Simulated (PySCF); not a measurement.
# Spin-rotation constants: `C#C[C@H](c1cc1=O)C(F)F`, C7H4F2O

Geometry:
| atom | x (Å) | y (Å) | z (Å) |
| --- | --- | --- | --- |
| C1 | -0.592 | 2.424 | -1.111 |
| C2 | -0.508 | 1.490 | -0.371 |
| C3 | -0.401 | 0.320 | 0.490 |
| C4 | 0.924 | -0.320 | 0.313 |
| C5 | 1.561 | -1.465 | -0.016 |
| C6 | 2.359 | -0.323 | 0.300 |
| O7 | 3.401 | 0.230 | 0.452 |
| C8 | -1.543 | -0.666 | 0.181 |
| F9 | -1.390 | -1.223 | -1.040 |
| F10 | -1.533 | -1.687 | 1.071 |
| H11 | -0.667 | 3.259 | -1.742 |
| H12 | -0.505 | 0.634 | 1.538 |
| H13 | 1.429 | -2.485 | -0.304 |
| H14 | -2.535 | -0.190 | 0.217 |

The calculation used GIAO PBE/pcSseg-1 magnetisability, rotational g tensor and spin-rotation constants, non-relativistic, gas phase (PySCF 2.14.0). Geometry: GFN2-xTB.

(1) Give the nuclear spin-rotation constants along the inertial axes (H = +C I·J) beside the isotropic shieldings.

Results:

(1) Rotational constants 1.7470, 1.0584, 0.7610 GHz. A star marks the isotopologue with that one atom substituted, in its own axes.
| atom | isotope | Caa (kHz) | Cbb (kHz) | Ccc (kHz) | mean (kHz) | σ (ppm) |
| --- | --- | --- | --- | --- | --- | --- |
| F9 | 19F | 2.662 | 0.547 | 0.753 | 1.321 | 294.8 |
| F10 | 19F | 2.779 | 1.130 | 0.479 | 1.463 | 279.7 |
| H11 | 1H | -0.207 | 0.005 | -0.079 | -0.094 | 29.9 |
| H12 | 1H | -0.176 | -0.126 | 0.038 | -0.088 | 27.4 |
| H13 | 1H | -0.149 | 0.053 | -0.033 | -0.043 | 22.5 |
| H14 | 1H | 0.059 | -0.059 | -0.070 | -0.023 | 24.9 |
| C1 | 13C* | 0.570 | 0.084 | 0.236 | 0.297 | 102.9 |
| C2 | 13C* | 0.620 | 0.037 | 0.243 | 0.300 | 105.8 |
| C3 | 13C* | 0.309 | 0.204 | 0.136 | 0.216 | 140.8 |
| C4 | 13C* | 0.913 | 0.426 | 0.185 | 0.508 | 6.2 |
| C5 | 13C* | 0.876 | 0.401 | 0.171 | 0.483 | 19.0 |
| C6 | 13C* | 0.615 | 0.407 | 0.219 | 0.414 | 35.8 |
| O7 | 17O* | -0.916 | -0.316 | -0.090 | -0.440 | 13.4 |
| C8 | 13C* | 0.576 | 0.319 | 0.226 | 0.373 | 56.0 |

For the geometry as given, no vibrational averaging.

Run time: the PySCF run behind this (14 atoms in its input) took 46 s of wall time on one thread of Arm Neoverse V1, with a peak memory of 0.74 GiB. The host was shared with other jobs.
